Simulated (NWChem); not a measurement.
System: C2HCl2 cation

Input file for NWChem:

```
start job
memory heap 200 mb stack 900 mb global 1100 mb
charge 1
geometry units angstroms noautosym nocenter noautoz
  Cl     0.259895    -2.079979     0.000000
  C     -0.242677    -0.602587     0.000000
  C     -0.678919     0.621355     0.000000
  Cl     0.324676     1.980408     0.000000
  H     -1.778305     0.756121     0.000000
end
basis spherical
  * library iglo-iii
end
dft
  xc b3lyp
  iterations 150
end
property
  shielding
  efieldgrad
end
task dft property
```

Excerpt of the output:

```
             Northwest Computational Chemistry Package (NWChem) 7.3.0
             --------------------------------------------------------

                             Geometry "geometry" -> ""
                             -------------------------

 Output coordinates in angstroms (scale by  1.889725989 to convert to a.u.)

  No.       Tag          Charge          X              Y              Z
 ---- ---------------- ---------- -------------- -------------- --------------
    1 Cl                  17.0000     0.25989500    -2.07997900     0.00000000
    2 C                    6.0000    -0.24267700    -0.60258700     0.00000000
    3 C                    6.0000    -0.67891900     0.62135500     0.00000000
    4 Cl                  17.0000     0.32467600     1.98040800     0.00000000
    5 H                    1.0000    -1.77830500     0.75612100     0.00000000

 Effective nuclear repulsion energy (a.u.)     168.8300290354

                              NWChem Property Module
                              ----------------------

  itol2e modified to match energy
  convergence criterion.

                                 NWChem DFT Module
                                 -----------------

 Summary of "ao basis" -> "ao basis" (spherical)
 ------------------------------------------------------------------------------
       Tag                 Description            Shells   Functions and Types
 ---------------- ------------------------------  ------  ---------------------
 Cl                         iglo-iii                18       44   8s7p3d
 C                          iglo-iii                15       35   7s6p2d
 H                          iglo-iii                 6       10   4s2p

  itol2e modified to match energy
  convergence criterion.

            General Information
            -------------------
          SCF calculation type: DFT
          Wavefunction type:  closed shell.
          No. of atoms     :     5
          No. of electrons :    46
           Alpha electrons :    23
            Beta electrons :    23
          Charge           :     1
          Spin multiplicity:     1
          Use of symmetry is: off; symmetry adaption is: off
          Maximum number of iterations: 150
          AO basis - number of functions:   168
                     number of shells:    72
          Convergence on energy requested:  1.00D-07
          Convergence on density requested:  1.00D-05
          Convergence on gradient requested:  5.00D-04

              XC Information
              --------------
                         B3LYP Method XC Potential
                     Hartree-Fock (Exact) Exchange  0.200
                        Slater Exchange Functional  0.800 local
                    Becke 1988 Exchange Functional  0.720 non-local
              Lee-Yang-Parr Correlation Functional  0.810
                  VWN I RPA Correlation Functional  0.190 local

             Grid Information
             ----------------
          Grid used for XC integration:  fine
          Radial quadrature: Mura-Knowles
          Angular quadrature: Lebedev.
          Tag              B.-S. Rad. Rad. Pts. Rad. Cut. Ang. Pts.
          ---              ---------- --------- --------- ---------
          Cl                  1.00      123          11.0       770
          C                   0.70       70          10.0       590
          H                   0.35       60          10.0       590
          Grid pruning is: on
          Number of quadrature shells:   446
          Spatial weights used:  Erf1

      Superposition of Atomic Density Guess
      -------------------------------------

 Sum of atomic energies:        -994.78722094

 Renormalizing density from      47.00 to     46

      Non-variational initial energy
      ------------------------------

 Total energy =    -982.959885
 1-e energy   =   -1671.091590
 2-e energy   =     519.301676
 HOMO         =      -0.555971
 LUMO         =      -0.412632

   convergence    iter        energy       DeltaE   RMS-Dens  Diis-err
 ---------------- ----- ----------------- --------- --------- ---------
 d= 0,ls=0.0,diis     1   -996.7096215324 -1.17D+03  1.25D-02  7.96D+00
 d= 0,ls=0.0,diis     2   -995.4581709972  1.25D+00  1.35D-02  1.02D+01
 d= 0,ls=0.0,diis     3   -996.3737340744 -9.16D-01  6.04D-03  3.19D+00
 d= 0,ls=0.0,diis     4   -996.8482863146 -4.75D-01  2.70D-03  1.58D-01
 d= 0,ls=0.0,diis     5   -996.8475267672  7.60D-04  1.14D-03  1.77D-01
  Resetting Diis
 d= 0,ls=0.0,diis     6   -996.8677511184 -2.02D-02  2.89D-04  2.86D-03
 d= 0,ls=0.0,diis     7   -996.8680105771 -2.59D-04  2.75D-04  9.59D-04
 d= 0,ls=0.0,diis     8   -996.8676896761  3.21D-04  1.79D-04  3.42D-03
 d= 0,ls=0.0,diis     9   -996.8681340199 -4.44D-04  1.70D-05  1.35D-05
 d= 0,ls=0.0,diis    10   -996.8681353287 -1.31D-06  5.28D-06  8.09D-07
 d= 0,ls=0.0,diis    11   -996.8681354237 -9.51D-08  2.17D-06  3.28D-07

         Total DFT energy =     -996.868135423740
      One electron energy =    -1697.050544509071
           Coulomb energy =      598.727234238249
    Exchange-Corr. energy =      -67.374854188331
 Nuclear repulsion energy =      168.830029035412

 Numeric. integr. density =       45.999999605780

                       DFT Final Molecular Orbital Analysis
                       ------------------------------------

 Vector   21  Occ=2.000000D+00  E=-5.943645D-01
              MO Center=  1.4D-02,  6.0D-01, -6.6D-09, r^2= 3.7D+00
   Bfn.  Coefficient  Atom+Function         Bfn.  Coefficient  Atom+Function
  ----- ------------  ---------------      ----- ------------  ---------------
   140      0.379823  4 Cl pz               143      0.328355  4 Cl pz
    26     -0.286734  1 Cl pz                29     -0.253848  1 Cl pz
    98      0.180748  3 C  pz                95      0.116230  3 C  pz
   134     -0.109379  4 Cl pz               101      0.096949  3 C  pz
    20      0.081558  1 Cl pz                66      0.063742  2 C  pz

 Vector   22  Occ=2.000000D+00  E=-5.358534D-01
              MO Center=  2.0D-01,  1.8D+00,  6.4D-10, r^2= 1.5D+00
   Bfn.  Coefficient  Atom+Function         Bfn.  Coefficient  Atom+Function
  ----- ------------  ---------------      ----- ------------  ---------------
   138      0.456203  4 Cl px               141      0.418834  4 Cl px
   139     -0.306973  4 Cl py               142     -0.290428  4 Cl py
   132     -0.131773  4 Cl px               162      0.120610  5 H  s
   133      0.088305  4 Cl py                99     -0.084678  3 C  px
    51     -0.078548  2 C  s                102      0.078597  3 C  px

 Vector   23  Occ=2.000000D+00  E=-4.983157D-01
              MO Center=  3.5D-02,  4.3D-01, -1.0D-08, r^2= 3.7D+00
   Bfn.  Coefficient  Atom+Function         Bfn.  Coefficient  Atom+Function
  ----- ------------  ---------------      ----- ------------  ---------------
   140      0.390452  4 Cl pz               143      0.386706  4 Cl pz
    29      0.265258  1 Cl pz                26      0.255578  1 Cl pz
    63     -0.199404  2 C  pz                66     -0.175545  2 C  pz
    60     -0.143113  2 C  pz                98     -0.131068  3 C  pz
   101     -0.116965  3 C  pz               134     -0.113080  4 Cl pz

 Vector   24  Occ=0.000000D+00  E=-3.846142D-01
              MO Center= -1.5D-01, -6.4D-01, -1.9D-10, r^2= 2.7D+00
   Bfn.  Coefficient  Atom+Function         Bfn.  Coefficient  Atom+Function
  ----- ------------  ---------------      ----- ------------  ---------------
    27      0.328708  1 Cl px                64     -0.313536  2 C  px
    61     -0.297541  2 C  px                24      0.271051  1 Cl px
    58     -0.210595  2 C  px               139     -0.186411  4 Cl py
   162     -0.148636  5 H  s                142     -0.146719  4 Cl py
    65     -0.144761  2 C  py                62     -0.092823  2 C  py

 Vector   25  Occ=0.000000D+00  E=-2.588080D-01
              MO Center= -3.3D-01,  1.4D-02, -5.6D-09, r^2= 2.8D+00
   Bfn.  Coefficient  Atom+Function         Bfn.  Coefficient  Atom+Function
  ----- ------------  ---------------      ----- ------------  ---------------
   101     -0.357733  3 C  pz                66      0.341837  2 C  pz
    98     -0.261941  3 C  pz                29     -0.255663  1 Cl pz
    63      0.243807  2 C  pz               143      0.243630  4 Cl pz
    95     -0.191631  3 C  pz                60      0.177531  2 C  pz
   104     -0.164805  3 C  pz                26     -0.159737  1 Cl pz

 Vector   26  Occ=0.000000D+00  E=-2.177012D-01
              MO Center=  2.8D-02, -1.2D+00,  3.2D-09, r^2= 3.5D+00
   Bfn.  Coefficient  Atom+Function         Bfn.  Coefficient  Atom+Function
  ----- ------------  ---------------      ----- ------------  ---------------
     8      0.744642  1 Cl s                 28      0.730863  1 Cl py
    50     -0.580822  2 C  s                162     -0.497562  5 H  s
    65      0.434299  2 C  py                25      0.346467  1 Cl py
    85      0.329437  3 C  s                 51     -0.258677  2 C  s
   102     -0.253751  3 C  px                27     -0.227570  1 Cl px

     Multipole analysis of the density
     ---------------------------------

     L   x y z        total         alpha         beta         nuclear
     -   - - -        -----         -----         ----         -------
     0   0 0 0      1.000000    -23.000000    -23.000000     47.000000

     1   1 0 0     -0.432405     -2.701028     -2.701028      4.969651
     1   0 1 0     -1.024901      0.266096      0.266096     -1.557093
     1   0 0 1      0.000000      0.000000      0.000000      0.000000

     2   2 0 0    -20.982217    -26.956618    -26.956618     32.931020
     2   1 1 0     -1.170078      1.659832      1.659832     -4.489743
     2   1 0 1      0.000000      0.000000      0.000000      0.000000
     2   0 2 0    -11.861750   -265.348096   -265.348096    518.834442
     2   0 1 1      0.000000      0.000000      0.000000      0.000000
     2   0 0 2    -25.549931    -12.774966    -12.774966      0.000000

          -----------------------
          Electric field gradient
          -----------------------

 1 a.u. = 0.324123 10**(16) esu/cm**3  ( or statvolts/cm**2 ) = 0.97174 10**(22) v/m**2

 ------------------------------------------------------------
   Atom      X         Y         Z
 ------------------------------------------------------------
    1 Cl   0.49113  -3.93059   0.00000
 ------------------------------------------------------------

 Electric field gradient in molecular frame (a.u.)
         XX             YY             ZZ             XY             XZ             YZ
 ------------------------------------------------------------------------------------------
       -0.329068      -3.068477       3.397544       1.090000       0.000000       0.000000

[...]

          -----------------------------------------
          Chemical Shielding Tensors (GIAO, in ppm)
          -----------------------------------------

                                NWChem CPHF Module
                                ------------------

  scftype          =     RHF
  nclosed          =       23
  nopen            =        0
  variables        =     3335
  # of vectors     =        3
  tolerance        = 0.10D-03
  level shift      = 0.00D+00
  max iterations   =       50
  max subspace     =       30

 SCF residual:    2.4295635409569136E-004

Iterative solution of linear equations
  No. of variables     3335
  No. of equations        3
  Maximum subspace       30
        Iterations       50
       Convergence  1.0D-04

   iter   nsub   residual    time
   ----  ------  --------  ---------
     1      3    1.00D+00     223.1
     2      6    1.43D-01     239.4
     3      9    8.41D-03     255.7
     4     12    6.70D-04     271.7
     5     15    5.37D-05     286.5

      Atom:    1  Cl
        Diamagnetic
   1144.7695     -1.8434     -0.0000
     -1.8434   1150.4495     -0.0000
     -0.0000     -0.0000   1143.2660

        Paramagnetic
   -647.8063    308.5256     -0.0000
    308.5256  -1754.5518      0.0000
     -0.0000      0.0000  -1024.5763

        Total Shielding Tensor
    496.9632    306.6822     -0.0000
    306.6822   -604.1023      0.0000
     -0.0000      0.0000    118.6897

           isotropic =       3.8502
          anisotropy =   -1031.4156

          Principal Components and Axis System
                 1           2           3
             -683.7602    576.6211    118.6897

      1        -0.2514      0.9679      0.0000
      2         0.9679      0.2514      0.0000
      3        -0.0000     -0.0000      1.0000

      Atom:    2  C
        Diamagnetic
    258.8486     -8.3278     -0.0000
     -8.3278    283.5087      0.0000
     -0.0000      0.0000    247.6769

        Paramagnetic
   -276.7212    161.4779     -0.0000
    161.4779   -919.0707      0.0000
     -0.0000      0.0000   -446.9258

        Total Shielding Tensor
    -17.8727    153.1502     -0.0000
    153.1502   -635.5620      0.0000
     -0.0000      0.0000   -199.2489

           isotropic =    -284.2278
          anisotropy =    -580.8319

          Principal Components and Axis System
                 1           2           3
             -671.4491   -199.2489     18.0145

      1        -0.2281      0.0000      0.9736
      2         0.9736      0.0000      0.2281
      3        -0.0000      1.0000     -0.0000

      Atom:    3  C
        Diamagnetic
    258.8943      1.7788     -0.0000
      1.7788    269.6001      0.0000
     -0.0000      0.0000    237.5552

        Paramagnetic
   -287.7239    -16.4314     -0.0000
    -16.4314   -139.5162      0.0000
     -0.0000      0.0000   -109.0579

        Total Shielding Tensor
    -28.8295    -14.6526     -0.0000
    -14.6526    130.0839      0.0000
     -0.0000      0.0000    128.4973

           isotropic =      76.5839
          anisotropy =      82.2597

          Principal Components and Axis System
                 1           2           3
              131.4237    128.4973    -30.1693

      1        -0.0911      0.0000      0.9958
      2         0.9958     -0.0000      0.0911
      3         0.0000      1.0000      0.0000

      Atom:    4  Cl
        Diamagnetic
   1144.0712      6.0257      0.0000
      6.0257   1150.7620      0.0000
      0.0000      0.0000   1140.3694

        Paramagnetic
   -467.8746   -465.2964      0.0000
   -465.2964    -85.3962     -0.0000
      0.0000     -0.0000   -402.5925

        Total Shielding Tensor
    676.1966   -459.2707      0.0000
   -459.2707   1065.3658     -0.0000
      0.0000     -0.0000    737.7770

           isotropic =     826.4464
          anisotropy =     814.6890

          Principal Components and Axis System
                 1           2           3
             1369.5725    737.7770    371.9899

      1        -0.5522     -0.0000      0.8337
      2         0.8337      0.0000      0.5522
      3        -0.0000      1.0000      0.0000

      Atom:    5  H
        Diamagnetic
     39.7703     -1.5814     -0.0000
     -1.5814     25.0441      0.0000
     -0.0000      0.0000     19.8706

        Paramagnetic
    -16.4957      9.0367     -0.0000
      9.0367     -4.9542      0.0000
     -0.0000      0.0000      0.3439

        Total Shielding Tensor
     23.2746      7.4553     -0.0000
      7.4553     20.0899      0.0000
     -0.0000      0.0000     20.2145

           isotropic =      21.1930
          anisotropy =      12.1690

          Principal Components and Axis System
                 1           2           3
               29.3057     20.2145     14.0588

      1         0.7775     -0.0000     -0.6289
      2         0.6289      0.0000      0.7775
      3        -0.0000      1.0000     -0.0000
```

Level: B3LYP/IGLO-III, GIAO. All runs use the structure optimised with PBE0/def2-SVP. B3LYP is NWChem's, with the RPA form of VWN correlation. NWChem prints the field gradient with the sign opposite to the second derivative of the potential. The printed shielding anisotropy is the first printed principal value minus the mean of the other two.
